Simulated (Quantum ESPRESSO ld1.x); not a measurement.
Results of a calculation; reference values are marked as such.
Q: The mean radii <r> (bohr) of the occupied orbitals of an atom or ion are listed with their occupations. Code: ld1.x of Quantum ESPRESSO 7.5. Model: Dirac Kohn-Sham, relativistic LDA (MacDonald-Vosko exchange, VWN5 correlation), spin-unpolarised, spherical densities, point nucleus.

| orbital | occ. | <r> |
|---|---|---|
| 1s1/2 | 2 | 0.01183 |
| 2s1/2 | 2 | 0.04842 |
| 2p1/2 | 2 | 0.03868 |
| 2p3/2 | 4 | 0.04988 |
| 3s1/2 | 2 | 0.1208 |
| 3p1/2 | 2 | 0.1120 |
| 3p3/2 | 3 | 0.1292 |

Name the element and its charge. Open shells, if any, fill j = l - 1/2 first.

A: Z = 101, mendelevium, charge +84: Md84+ in [Ne] 3s2 3p5. The 1s radius gives Z: for a bare nucleus <r> = (2 gamma + 1)/(2Z) with gamma = sqrt(1 - (Z/c)^2), 0.01164 bohr for Z = 101, and screening makes it slightly larger (0.01183 here). The occupations add up to 17, and the charge is Z minus that.

Run time: the calculation behind this took 0.62 s (wall time) on one thread of Intel Xeon at 2.6 GHz. The host was shared with other jobs.
